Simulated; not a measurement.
Consider the redistribution: `B[C](F)(Cl)[GeH3]` + `C[N]1[CH2][AlH]1` → `B[N]1[CH2][AlH]1` + `C[C](F)(Cl)[GeH3]`.

Calculated with an electronic-structure code (gas phase, PBE0-D4/def2-TZVP geometries, no zero-point term in ΔE). CCSD(T)/CBS is the MP2 limit (def2-TZVPP, def2-QZVPP) plus CCSD(T) − MP2 in def2-TZVPP, frozen cores. Functionals use def2-TZVPP. B3LYP here is the variant with VWN-RPA as its local correlation; programs differ in this. For Ge outer-core shells are correlated without core-valence functions, which leaves a few kJ/mol of doubt a bond. Scalar relativity is left out up to krypton. Close contacts that the SMILES don't draw, and that count in the energies: Cl···B 2.11 Å in `B[C](F)(Cl)[GeH3]`.

Is it downhill or uphill in electronic energy at CCSD(T)/CBS, and by how much? (An estimate is asked.)

The calculation gave: Downhill: ΔE = -39.4 kcal/mol.

What do these levels give: PBE-D4, PBE0-D4, B3LYP-D4, PBE, PBE0, MP2/def2-TZVPP, CCSD/def2-TZVPP, CCSD(T)/def2-TZVPP, HF/def2-QZVPP, MP2/def2-QZVPP, HF/CBS(def2), CCSD/CBS(def2)? (Estimate.)

The program gave: PBE-D4 -34.3, PBE0-D4 -36.6, B3LYP-D4 -38.5, PBE -34.3, PBE0 -36.6, MP2/def2-TZVPP -39.2, CCSD/def2-TZVPP -40.0, CCSD(T)/def2-TZVPP -38.7, HF/def2-QZVPP -44.6, MP2/def2-QZVPP -39.6, HF/CBS(def2) -44.6, CCSD/CBS(def2) -40.6 kcal/mol.

Largest T1 diagnostic among the species: 0.015.

From PBE to PBE0 (25 % exact exchange), in def2-TZVPP and without D4, ΔE moves by −2.3 kcal/mol. In def2-TZVPP, CCSD(T) changes the Hartree–Fock value by +5.8 kcal/mol (the triples alone add +1.3 kcal/mol) and MP2 changes it by +5.3 kcal/mol.

Wall times of runs on species here (9 to 11 atoms): PBE-D4/def2-TZVPP single point (4 runs), 2.5 to 5.5 s each on 2 to 4 threads; PBE0-D4/def2-TZVP vibrational analysis (2 runs), 92 s to 2.3 min each on 2 threads. They ran on AMD EPYC 7R13 or Arm Neoverse V2. The hosts were shared, so the times are rough. The program was a development build.
